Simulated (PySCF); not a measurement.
isocyanic acid (CHNO), singlet, at a GFN2-xTB geometry.

The PySCF input:
```python
from pyscf import gto, scf, cc

mol = gto.M(
    atom='''
N    -1.09019945    0.19550444    0.26322046
C     0.04813358   -0.04939770    0.01378604
O     1.14545157   -0.10550804   -0.33882666
H    -1.82101787   -0.22808056    0.78535375
''',
    basis='def2-sv(p)',
    verbose=4,
)

mf = scf.RHF(mol)
mf.kernel()

mycc = cc.CCSD(mf)
mycc.direct = True
mycc.kernel()
et = mycc.ccsd_t()
print('E(CCSD(T)) = %.10f' % (mycc.e_tot + et))
mf.analyze()
```

What does this run give for the number of basis functions, SCF-reference HOMO-LUMO gap, MP2 correlation energy, T1 diagnostic, SCF-reference dipole moment?


```
Quantity                         Result
---------------------------  ----------
number of basis functions            44
SCF-reference HOMO-LUMO gap    16.90 eV
MP2 correlation energy       -0.4661 Eh
T1 diagnostic                     0.016
SCF-reference dipole moment      2.76 D
```
